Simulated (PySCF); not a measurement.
Substituent effects on chemical shifts

Parent skeleton `[BH:1]1[NH:2][BH:3][NH:4][BH:5][NH:6]1`; one hydrogen on atom 2 is replaced by X. Hydrogens on one atom are averaged.

[PySCF 2.14.0 with density-fitted response routines: PBE0-D3(BJ)/def2-SVP geometry; PBE0/pcSseg-1 with gauge-including orbitals; non-relativistic Hamiltonian; a single conformation; rapidly exchanging positions averaged; in vacuum]

δ = σ(ref) − σ, references computed at the same level: 11B (100.73 ppm) vs BF3·OEt2; 15N (265.67 ppm) vs NH3; 1H (31.27 ppm) vs TMS.

Parent (X = H): B1/B3 27.5, N2 145.8, N4/N6 145.8, B5 27.5, H(B1)/H(B3) 4.77, H(B5) 4.77 ppm. Effects are Δδ = δ(X) − δ(H), positive for deshielding.

Question: Give Δδ (ppm) for X = tBu, vinyl, COCH3, CH2CF3, C2H5, BH2, cBu.

Answer: 
```csv
X,SMILES,B1/B3,N2,N4/N6,B5,H(B1)/H(B3),H(B5)
tBu,CC(C)(C)N1BNBNB1,+0.6,+39.6,-0.1,-0.8,+0.35,-0.07
vinyl,C=CN1BNBNB1,+1.6,+33.6,+0.1,+0.3,+0.35,-0.03
COCH3,CC(=O)N1BNBNB1,+2.1,+61.5,+0.8,+0.6,+0.63,-0.01
CH2CF3,FC(F)(F)CN1BNBNB1,+2.7,-2.3,-0.2,+0.0,+0.06,+0.01
C2H5,CCN1BNBNB1,+2.1,+23.6,-0.2,-0.5,+0.07,-0.05
BH2,BN1BNBNB1,+7.0,+60.5,+4.3,+0.8,+0.44,+0.06
cBu,B1NBN(C2CCC2)BN1,+1.6,+32.1,-0.5,-0.1,+0.21,-0.05
```

Question: Which position responds most, and to which substituents?

Answer: N2: from -2.3 ppm with CH2CF3 to +61.5 ppm with COCH3.

Experimental scales use liquid or dissolved standards, which lie at an offset from isolated NH3 (liquid NH3: subtract about 20 ppm). Unscaled 15N shifts of sp2 nitrogen often come out too high even then, by a few to some tens of ppm.

Cost: 8 timed runs behind this (PBE0/pcSseg-1 NMR shielding; inputs of 12 to 24 atoms) needed 9.4 to 78 s of wall time each (median 33 s), on one thread of various Arm Neoverse and Intel Xeon processors. The hosts were shared with other jobs, which can slow a run.
